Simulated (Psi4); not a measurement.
Here is a job for Psi4.
```
memory 2 GB

molecule mol {
1 2
  C    -0.000000   -0.000000   -0.483132
  N     0.000000    0.000000    0.641668
  H    -0.000000   -0.000000   -1.592882
}

set basis 6-311+g(2d,p)
set reference uhf
set freeze_core true

energy('mp2')
print_variables()
```

What does this run give for the MP2 correlation energy, nuclear repulsion energy, number of basis functions?


MP2 correlation energy: -0.2421 Eh
nuclear repulsion energy: 24.2782 Eh
number of basis functions: 60

The correlation energy belongs to the state on which the SCF converged, which isn't shown to be the lowest. Its UHF reference is strongly spin-contaminated: ⟨S²⟩ is 1.02, well above the value of a pure doublet, so the MP2 correlation energy should be read with caution.
